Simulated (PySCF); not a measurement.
**U⁷⁷⁺: ionisation energy**

U⁷⁷⁺ [Ne] 3s2 3p3 (4S) → U⁷⁸⁺ [Ne] 3s2 3p2 (3P), as a difference of total energies. All numbers are calculated (PySCF 2.14, no relativity, point nucleus, in an uncontracted even-tempered set (16 s from 27 bohr⁻², ratio 2.5; 10 p from 36 bohr⁻², ratio 2.5; 4 d from 130 bohr⁻², ratio 2.7; 4 f from 200 bohr⁻², ratio 2.7)). Correlated levels: outer shells: 1s2 frozen; virtual orbitals above 40 to 60 times the deepest correlated orbital energy dropped. The calculations carry no spin-orbit coupling.

```tsv
method	ionisation energy (eV)
UHF	9952.1
LDA	9951.8
PBE	9953.1
PBE0	9953.2
r2SCAN	9954.2
TPSSh	9953.1
B2PLYP	9953.1
MP2 (outer shells)	9951.8
SCS-MP2 (outer shells)	9951.4
```

Spin-orbit coupling is strong in these open shells (close to jj coupling). The scalar numbers leave it out and a first-order estimate fails, so it can dominate the gap to the real levels.

The ground level that NIST lists for one species does not belong to the high-spin term computed here, so part of any gap is the choice of state.

All relativistic terms are absent from these numbers, so their closeness to the reference says little about the methods.

For comparison: 10200 ± 120 eV (theoretical estimate listed by NIST; NIST Atomic Spectra Database, ionization energies).
